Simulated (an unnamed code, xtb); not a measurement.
PBE against CCSD(T) for [BH(NH2)]+, multiplicity 1. Each level is taken at its own relaxed geometries (xtb for GFN1-xTB, GFN2-xTB; the unnamed code for the rest; where no basis is named, def2-TZVP; correlated levels with the program's default frozen cores; DFT functionals carry a dispersion term only where D3 is named; B3LYP without a tag has the VWN-RPA local term).

The structure compared is the lowest at CCSD(T) among those that both levels reach and that pass the checks made (modes over 15 cm⁻¹, clear bonding, no singlet with degenerate open orbitals and, where defined, T1 under 0.022 for singlets or 0.03 for open shells and <S²> within 0.1 of the pure value). Its geometry at CCSD(T):

```xyz
5

B      0.0000     0.0000     0.7810
H      0.0000     0.0000     1.9543
N      0.0000     0.0000    -0.5390
H      0.8558     0.0000    -1.0982
H     -0.8558     0.0000    -1.0982
```
Charge +1, spin multiplicity 1.

```csv
quantity,GFN1-xTB,GFN2-xTB,B3LYP/6-31G*,HF/STO-3G,HF,PBE,MP2/6-31G*,CCSD(T),PBE − CCSD(T)
mean B–H bond (Å),1.152,1.150,1.173,1.168,1.164,1.179,1.172,1.173,+0.006
mean N–B bond (Å),1.311,1.294,1.320,1.314,1.307,1.319,1.324,1.320,-0.001
mean N–H bond (Å),1.014,1.026,1.025,1.035,1.006,1.029,1.025,1.022,+0.007
highest mode (cm⁻¹),3447,3251,3523,4023,3733,3433,3571,3518,-85
harmonic zero-point energy (kcal/mol),21.63,21.12,22.76,25.95,24.04,22.04,23.05,22.57,-0.54
```

The ab initio and DFT runs are restricted. Only some starts were tried; other isomers or loose complexes may lie lower. Modes are matched by rank, not by symmetry. 

CCSD(T) is a level with limits of its own, so these are differences from it and not errors. Differences are taken before rounding.
Bonds are judged by distance (1.2 times the sum of covalent radii, 1.32 for bridging hydrogen, 1.5 where pieces are held stiffly; atoms across a flat four-ring of two O, N, S or halogen bridges, and doubly bridged s-block atoms, are not joined).
